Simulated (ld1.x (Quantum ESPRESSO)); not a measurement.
## What the settings do to the TM potential of At

Base potential:

astatine (At), norm-conserving Troullier–Martins (Kleinman–Bylander form), made with ld1.x (Quantum ESPRESSO) 7.5 (PBE, scalar-relativistic). Core [Xe] 4f14 5d10, reference 6s2 6p5. Waves: 6p (bound): rc 2.30 bohr; 6d channel at 0.15 Ry: rc 2.30 bohr; 6s (bound): rc 1.60 bohr. Local part: the s channel. Core correction: a·sin(br)/r model core, default radius (core density twice the valence density).

Cutoffs, loose and tight: the cutoffs (Ry, on a coarse ladder) from which the occupation-weighted sum of valence levels, in a spherical-Bessel basis at the reference potential, stays within 10 and 1 mRy of its value at 400 Ry. They do not see the model core or the augmentation charge, which bear on the density cutoff. Test errors are all-electron minus pseudo excitation energies from the reference, over the configurations 6s2 6p4; 6s2 6p3; 6s2 6p2; 6s2 6p4.5; 6s2 6p1; 6s1 6p6; 6s2 6p5.3. A dash means not determined; rows that change the core or the reference have their own tests.

A true bound ghost makes a file unfit for plane-wave use even where its test errors are small: the radial tests pick states by their node count and pass the ghost by.

The default core radius of the base comes out at 1.56 bohr.

| change | outcome | cutoff, loose | cutoff, tight | bound ghosts | largest test error (meV) |
| --- | --- | --- | --- | --- | --- |
| base | generated | 35 Ry | 70 Ry | d | -296 |
| wave 6d channel at 0.15 Ry: rc 2.30 bohr becomes 6d channel at 0.15 Ry: rc 1.92 bohr | generated | 35 Ry | 70 Ry | d | -296 |
| core correction a·sin(br)/r model core inside 1.32 bohr | generated | 35 Ry | 70 Ry | d | -293 |
| core [Xe] 4f14, valence charge 17; reference 5d10 6s1.5 6p5.5; waves now 6p (bound): rc 2.25 bohr; 5d (bound): rc 1.30 bohr; 5f channel at 0.05 Ry: rc 1.75 bohr; 6s (bound): rc 1.80 bohr; core correction a·sin(br)/r model core inside 0.80 bohr | generated | 90 Ry | 110 Ry | none | -294 |
| wave 6s (bound): rc 1.60 bohr becomes 6s (bound): rc 2.14 bohr | generated | 30 Ry | 50 Ry | d | -284 |
| all radii but the core radius scaled by about 1.15 (s 1.84, p 2.64, d 2.64 bohr) | generated | 30 Ry | 55 Ry | none | -349 |
| local potential the d channel | generated | 35 Ry | 70 Ry | s, p | -456 |
| wave 6d channel at 0.15 Ry: rc 2.30 bohr becomes 6d channel at -0.2 Ry: rc 2.30 bohr | generated | 35 Ry | 70 Ry | d | -296 |

Cost: 8 timed runs behind this took 1.6 to 2.8 s of wall time each (median 1.6 s), on one thread (processor not recorded).
